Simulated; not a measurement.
`C[CH2][ZnH]` + `[SH][GaH2]` → `[ZnH][S][GaH2]` + `CC` at 400 K and 1 bar (ligand exchange at a Zn–C bond).

Computed with an electronic-structure code on PBE0-D4/def2-TZVP structures; ΔE is electronic, products minus reactants. CCSD(T)/CBS adds triple-zeta CCSD(T) − MP2 to the extrapolated MP2 energy (def2 sets, frozen cores). This one scheme is used for every species. For Ga outer-core shells are correlated without core-valence functions, which leaves a few kJ/mol of doubt a bond. Scalar relativity is left out up to krypton.

```
         species  CCSD(T)/CBS energy (Eh)  H − E (kJ/mol)  S (J/(mol·K))
   `C[CH2][ZnH]`              -1858.07157           209.2          322.7
    `[SH][GaH2]`              -2323.53734            79.9          297.4
`[ZnH][S][GaH2]`              -4101.94463            84.9          363.7
            `CC`                -79.71954           213.5          244.3
```

H − E and S are ideal-gas, rigid-rotor, harmonic terms from PBE0-D4/def2-TZVP. 1 Eh = 2625.50 kJ/mol, R = 8.31446 J/(mol·K).

Question: By hand: ΔE, ΔH, ΔS and ΔG.

Answer: ΔE = (-4101.94463) + (-79.71954) − (-1858.07157) − (-2323.53734) = -0.05526 Eh = -145.1 kJ/mol. Δ(H − E) = 84.9 + 213.5 − 209.2 − 79.9 = 9.3, so ΔH = -135.8 kJ/mol. ΔS = 363.7 + 244.3 − 322.7 − 297.4 = -12.1 J/(mol·K). ΔG = -135.8 − 400 × (-12.1)/1000 = -131.0 kJ/mol.

Question: By hand: the equilibrium constant, and the temperature at which ΔG would vanish if ΔH and ΔS stayed fixed.

Answer: log₁₀ K = −ΔG/(RT ln 10) = 17.1. ΔG = 0 at ΔH/ΔS = 11223 K, far beyond where these terms or the molecules hold.

The number of gas molecules stays the same, so ΔS is small and ΔH decides. A doubt of 5 kJ/mol in ΔE shifts log₁₀ K by 0.7 here. These are equilibria of isolated gas molecules and say nothing of rates. Largest T1 diagnostic: 0.015 (customary marks: 0.02 for closed shells, 0.045 for open ones).

Wall times of runs on species here (5 to 9 atoms): PBE0-D4/def2-TZVP relaxation (4 runs), 2.7 to 13 s each; PBE0-D4/def2-TZVP vibrational analysis (4 runs), 20 to 71 s each. They ran on 2 to 4 threads of Arm Neoverse V2 or Intel Xeon 6975P-C (where recorded). Some hosts were shared, so the times are rough. The program was a development build.
